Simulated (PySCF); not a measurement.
Isomers of C5H15NSi2, from PBE0-D3(BJ)/def2-SVP geometry optimisation, gas phase (PySCF 2.14.0). One conformer each, no zero-point energy, no frequencies.

**Question.** Which is lowest in electronic energy at this level?
A. `[CH3:1][N:2]([CH3:3])[C@H:4]1[CH2:5][CH2:6][SiH2:7][SiH2:8]1` with C1–N2–C4–C5 75°, N2–C4–C5–C6 -176°, C4–C5–C6–Si7 -53°, C5–C6–Si7–Si8 27°, C6–Si7–Si8–C4 0°: A = 2506, B = 889.6, C = 765.2 MHz, dipole 1.42 D
B. `[CH3:1][CH2:2][CH2:3][N:4]1[SiH2:5][CH2:6][CH2:7][SiH2:8]1` with C1–C2–C3–N4 179°, C2–C3–N4–Si5 86°, C3–N4–Si5–C6 170°, N4–Si5–C6–C7 31°, Si5–C6–C7–Si8 -37°, C6–C7–Si8–N4 28°: A = 2593, B = 824.1, C = 680.1 MHz, dipole 0.21 D
C. `[CH3:1][CH2:2]/[CH:3]=[CH:4]/[SiH2:5][NH:6][SiH2:7][CH3:8]` with C1–C2–C3–C4 -121°, C3–C4–Si5–N6 -120°, C4–Si5–N6–Si7 -125°, Si5–N6–Si7–C8 -113°: A = 4209, B = 396.2, C = 386.0 MHz, dipole 1.66 D
D. `[CH3:1][N:2]([CH3:3])[Si@H:4]1[CH2:5][CH2:6][CH2:7][SiH2:8]1` with C1–N2–Si4–C5 50°, N2–Si4–C5–C6 144°, Si4–C5–C6–C7 -53°, C5–C6–C7–Si8 53°, C6–C7–Si8–Si4 -27°: A = 2279, B = 968.3, C = 755.9 MHz, dipole 1.06 D
E. `[CH3:1][NH:2][Si@@H:3]1[CH2:4][CH2:5][C@@H:6]([CH3:7])[SiH2:8]1` with C1–N2–Si3–C4 163°, N2–Si3–C4–C5 -141°, Si3–C4–C5–C6 52°, C4–C5–C6–C7 178°, C5–C6–Si8–Si3 28°: A = 2573, B = 848.3, C = 705.8 MHz, dipole 1.42 D
F. `[CH3:1]/[CH:2]=[CH:3]\[CH2:4][SiH2:5][SiH2:6][NH:7][CH3:8]` with C2–C3–C4–Si5 -98°, C3–C4–Si5–Si6 64°, C4–Si5–Si6–N7 179°, Si5–Si6–N7–C8 -53°: A = 2322, B = 687.1, C = 572.3 MHz, dipole 0.88 D

**Answer.** B. That is `N1(CCC)[SiH2]CC[SiH2]1`, 11.7 kcal/mol below the next.

| SMILES | mapped SMILES | E (Eh) | relative (kcal/mol) | relative (kJ/mol) | dipole (D) |
| --- | --- | --- | --- | --- | --- |
| CCCN1[SiH2]CC[SiH2]1 | [CH3:1][CH2:2][CH2:3][N:4]1[SiH2:5][CH2:6][CH2:7][SiH2:8]1 | -832.45380 | 0.0 | 0.0 | 0.21 |
| CC/C=C/[SiH2]N[SiH2]C | [CH3:1][CH2:2]/[CH:3]=[CH:4]/[SiH2:5][NH:6][SiH2:7][CH3:8] | -832.43509 | 11.7 | 49.1 | 1.66 |
| CN[Si@@H]1CC[C@@H](C)[SiH2]1 | [CH3:1][NH:2][Si@@H:3]1[CH2:4][CH2:5][C@@H:6]([CH3:7])[SiH2:8]1 | -832.42777 | 16.3 | 68.3 | 1.42 |
| CN(C)[Si@H]1CCC[SiH2]1 | [CH3:1][N:2]([CH3:3])[Si@H:4]1[CH2:5][CH2:6][CH2:7][SiH2:8]1 | -832.42069 | 20.8 | 86.9 | 1.06 |
| C/C=C\C[SiH2][SiH2]NC | [CH3:1]/[CH:2]=[CH:3]\[CH2:4][SiH2:5][SiH2:6][NH:7][CH3:8] | -832.39177 | 38.9 | 162.9 | 0.88 |
| CN(C)[C@H]1CC[SiH2][SiH2]1 | [CH3:1][N:2]([CH3:3])[C@H:4]1[CH2:5][CH2:6][SiH2:7][SiH2:8]1 | -832.38531 | 43.0 | 179.8 | 1.42 |

As drawn, the highest has an Si–Si bond, which the lowest lacks.

Run times: 6 timed runs behind this (PBE0-D3(BJ)/def2-SVP geometry optimisation; inputs of 23 atoms) took 96 s to 19 min of wall time each (median 4 min), on one thread of various Arm Neoverse and Intel Xeon processors. The hosts were shared, so the times are rough.
